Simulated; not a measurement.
Starting geometry of a relaxation: [GeH3]−, start shape: trigonal planar.

```xyz
4

Ge     0.0000     0.0000     0.0000
H      1.5504     0.0000     0.0000
H     -0.7752     1.3427     0.0000
H     -0.7752    -1.3427     0.0000
```
Charge -1, spin multiplicity 1.

### Question
What does the optimisation end at, by frozen-core CCSD(T)/def2-TZVPD, restricted as run?

### Answer
After 3 energy evaluations the energy has fallen by 0.25 kcal/mol and the intended bonds are there, in a shape that is trigonal planar. The end point (D3h): first-order saddle, 1017i cm⁻¹. The lowest imaginary mode moves mainly H2, H3, H4. The symmetry of the start probably held the run here.
Displaced along the imaginary mode, the structure relaxes by a further 35.6 kcal/mol and now the bonds are those of the previous point, in a shape that is pyramidal, angles summing to 279° (now against before: Ge–H 1.61 against 1.53 Å; sorted bond angles differing by up to 27°). The end point (C3v): minimum.

Final distances Ge1–H2 1.612 Å, Ge1–H3 1.612 Å, Ge1–H4 1.612 Å; angles at Ge1 93, 93, 93°.

Bonds are judged by distance (1.2 times the sum of covalent radii, 1.32 for bridging hydrogen, 1.5 where pieces are held stiffly; atoms across a flat four-ring of two O, N, S or halogen bridges, and doubly bridged s-block atoms, are not joined).
